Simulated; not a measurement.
Question: Valence configurations of Fm+ (all share [Rn]). Calculated with a radial shooting solver on a logarithmic mesh with Libxc functionals: scalar-relativistic Kohn-Sham, r2SCAN, spin-polarised, spherical densities, finite nucleus; open shells are filled with parallel spins first (spin-orbit coupling, left out, can overturn this in heavy ions); meta-GGA in the generalised Kohn-Sham scheme; Fermi nuclear charge, rms radius 5.89 fm (estimated from 0.836 A^(1/3) + 0.57 fm). Order these by energy: 5f12 7s1; 5f10.5 7s1.5 7p1; 5f11 7s2; 5f11.5 7s0.5 7p1; 5f12.5 7s0.5; 5f10 6d2 7s1; 5f11.5 7s1.5; 5f13; 5f9 6d2 7s2; 5f11 7s1 7p1.

Answer: From the lowest, in eV above it: 5f12.5 7s0.5 0.000; 5f12 7s1 0.142; 5f13 0.414; 5f11.5 7s1.5 1.817; 5f11 7s2 4.242; 5f11.5 7s0.5 7p1 6.093; 5f11 7s1 7p1 8.372; 5f10.5 7s1.5 7p1 12.695; 5f10 6d2 7s1 13.980; 5f9 6d2 7s2 25.472. NIST lists [Rn] 5f12 7s1 as the ground configuration; this level of theory puts 5f12.5 7s0.5 lower, by 0.142 eV. The energies are those of spherical high-spin densities, not of single terms.

Cost: 10 timed runs behind this needed 0.31 to 0.33 s of wall time each (median 0.32 s), on one thread (processor not recorded).
